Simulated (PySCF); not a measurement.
Job file and geometry (Å, from GFN2-xTB) of an NMR shielding run on `N#C[C@@H]1CC[C@@]2(C[C@H]2O)[GeH2]1`, C7H11GeNO, GIAO PBE0/pcSseg-1 NMR shielding, non-relativistic, gas phase (PySCF 2.14.0, density-fitted response routines); density fitting, a coarse starting grid and PySCF grid level 2 are the driver's defaults:

```
$ OMP_NUM_THREADS=1 python probes_run.py task.json out

{"job": {"kind": "nmr", "xc": "PBE0", "basis": "pcSseg-1"}, "charge": 0, "multiplicity": 1}
N      2.951281     2.093121    -1.067999
C      2.535421     1.337391    -0.314344
C      1.986440     0.391674     0.605326
C      1.679880    -0.940944    -0.099807
C      0.411036    -0.787837    -0.941655
C     -0.670611    -0.245197    -0.034708
C     -1.837330    -1.083360     0.415862
C     -2.046799     0.100404    -0.478051
O     -2.508226     1.285576     0.102551
Ge     0.162804     1.034887     1.201182
H      2.697704     0.250960     1.421076
H      2.521353    -1.253764    -0.722320
H      1.511788    -1.708432     0.661120
H      0.125419    -1.743409    -1.386739
H      0.601681    -0.076479    -1.750796
H     -2.165621    -0.996209     1.442130
H     -1.958717    -2.067931    -0.013434
H     -2.360706    -0.056318    -1.506656
H     -3.468317     1.265538     0.184037
H     -0.109591     0.729988     2.654997
H     -0.067809     2.487285     0.937162
```

Problem. What does the program print?

Solution. 
```
coarse grid: 81168 points
cycle   1  E = -2479.1434972434  dE =  9.579e-01  |g| = 1.109e+00  |ddm| = 4.418e+00
cycle   2  E = -2478.9516233945  dE =  1.919e-01  |g| = 1.453e+00  |ddm| = 1.883e+00
cycle   3  E = -2479.2656185253  dE = -3.140e-01  |g| = 3.792e-01  |ddm| = 1.346e+00
cycle   4  E = -2479.2933314697  dE = -2.771e-02  |g| = 1.160e-01  |ddm| = 3.121e-01
cycle   5  E = -2479.2958090596  dE = -2.478e-03  |g| = 2.831e-02  |ddm| = 9.849e-02
cycle   6  E = -2479.2959433261  dE = -1.343e-04  |g| = 5.885e-03  |ddm| = 2.434e-02
cycle   7  E = -2479.2959488903  dE = -5.564e-06  |g| = 1.253e-03  |ddm| = 6.748e-03
final grid: 172792 points
cycle   8  E = -2479.2959341775  dE = -4.683e-08  |g| = 1.496e-03  |ddm| = 4.544e-03
cycle   9  E = -2479.2959337837  dE =  3.938e-07  |g| = 2.102e-03  |ddm| = 3.614e-03
cycle  10  E = -2479.2959346485  dE = -8.648e-07  |g| = 2.582e-04  |ddm| = 2.018e-03
cycle  11  E = -2479.2959346616  dE = -1.308e-08  |g| = 9.857e-05  |ddm| = 2.699e-04
cycle  12  E = -2479.2959346635  dE = -1.894e-09  |g| = 1.622e-05  |ddm| = 7.467e-05
cycle  13  E = -2479.2959346635  dE = -5.139e-11  |g| = 4.127e-06  |ddm| = 1.642e-05
converged SCF energy = -2479.2959346635

GIAO shielding tensors (ppm)
atom      isotropic    diamagn.    paramagn.     s11        s22        s33       span
  0 N      -27.941     340.459    -368.400   -206.293   -164.638    287.108    493.401
  1 C       59.496     259.361    -199.865    -65.359    -50.990    294.838    360.196
  2 C      174.144     254.549     -80.405    165.993    170.000    186.439     20.447
  3 C      149.335     247.258     -97.923    126.116    157.434    164.455     38.339
  4 C      149.643     243.381     -93.738    125.195    153.423    170.312     45.116
  5 C      161.152     252.128     -90.976    114.624    155.310    213.522     98.898
  6 C      159.880     252.514     -92.633    134.566    149.097    195.978     61.413
  7 C      131.704     247.134    -115.430     94.376    107.834    192.903     98.527
  8 O      267.133     387.248    -120.114    217.226    273.093    311.082     93.856
  9 Ge    1398.554    2753.756   -1355.202   1315.523   1357.035   1523.106    207.583
 10 H       29.476      28.910       0.567     24.539     26.548     37.341     12.803
 11 H       29.393      29.555      -0.162     23.675     27.134     37.370     13.696
 12 H       29.885      31.103      -1.218     25.118     27.719     36.818     11.700
 13 H       30.601      31.205      -0.604     24.668     29.124     38.013     13.345
 14 H       29.223      31.154      -1.931     24.611     27.628     35.430     10.819
 15 H       31.033      31.811      -0.779     24.559     29.525     39.014     14.455
 16 H       31.019      31.897      -0.878     25.591     27.560     39.906     14.315
 17 H       28.047      31.650      -3.603     21.803     27.557     34.781     12.978
 18 H       30.250      29.539       0.711     20.219     25.847     44.685     24.466
 19 H       27.314      29.576      -2.262     20.494     22.173     39.274     18.780
 20 H       26.855      29.194      -2.338     19.863     22.594     38.109     18.246
```

Relativistic effects, spin–orbit coupling among them, are left out; they matter for Ge and for the light atoms bonded to it.

Size and cost of the density-fitted run: 249 basis functions, 2.2 min wall time on 1 thread of an Arm Neoverse N1, shared host; peak memory 1.1 GiB.
